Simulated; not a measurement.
PBE against CCSD(T) for [BH3]+, multiplicity 2. Each level is taken at its own relaxed geometries (where no basis is named, def2-TZVP; correlated levels with the program's default frozen cores; DFT functionals carry a dispersion term only where D3 is named; B3LYP without a tag has the VWN-RPA local term).

The structure compared is the lowest at CCSD(T) among those that both levels reach and that pass the checks made (modes over 15 cm⁻¹, clear bonding, no singlet with degenerate open orbitals and, where defined, T1 under 0.022 for singlets or 0.03 for open shells and <S²> within 0.1 of the pure value). Its geometry at CCSD(T):

```xyz
4

B     -0.1149     0.1989     0.0171
H      1.0359    -0.3427    -0.0623
H     -0.6994     1.2125     0.1045
H     -0.2216    -1.0686    -0.0594
```
Charge +1, spin multiplicity 2.

```json
[
 {"quantity": "shortest B–H bond (Å)", "B3LYP/6-31G*": "1.173", "HF/6-31G*": "1.163", "HF": "1.164", "PBE": "1.181", "CAM-B3LYP": "1.170", "MP2": "1.169", "CCSD(T)": "1.173", "PBE − CCSD(T)": "+0.007"},
 {"quantity": "longest B–H bond (Å)", "B3LYP/6-31G*": "1.276", "HF/6-31G*": "1.267", "HF": "1.270", "PBE": "1.284", "CAM-B3LYP": "1.273", "MP2": "1.268", "CCSD(T)": "1.274", "PBE − CCSD(T)": "+0.010"},
 {"quantity": "highest mode (cm⁻¹)", "B3LYP/6-31G*": "2907", "HF/6-31G*": "3028", "HF": "2969", "PBE": "2806", "CAM-B3LYP": "2882", "MP2": "2926", "CCSD(T)": "2876", "PBE − CCSD(T)": "-70"},
 {"quantity": "harmonic zero-point energy (kcal/mol)", "B3LYP/6-31G*": "13.46", "HF/6-31G*": "13.53", "HF": "13.60", "PBE": "13.04", "CAM-B3LYP": "13.52", "MP2": "13.83", "CCSD(T)": "13.50", "PBE − CCSD(T)": "-0.46"}
]
```

The ab initio and DFT runs are unrestricted. Only some starts were tried; other isomers or loose complexes may lie lower. Modes are matched by rank, not by symmetry. 

CCSD(T) is a level with limits of its own, so these are differences from it and not errors. Differences are taken before rounding.
Like structures have the same bonds, angles within 12° and torsions within 30°; open shells and d-metal species must also agree within 0.045 Å and 12 % in the top mode, and such a diatomic may not be both longer by over 0.015 Å and stiffer by over 3 % at one level, to screen out the grossest mismatches of electronic state.
Bonds are judged by distance (1.2 times the sum of covalent radii, 1.32 for bridging hydrogen, 1.5 where pieces are held stiffly; atoms across a flat four-ring of two O, N, S or halogen bridges, and doubly bridged s-block atoms, are not joined).
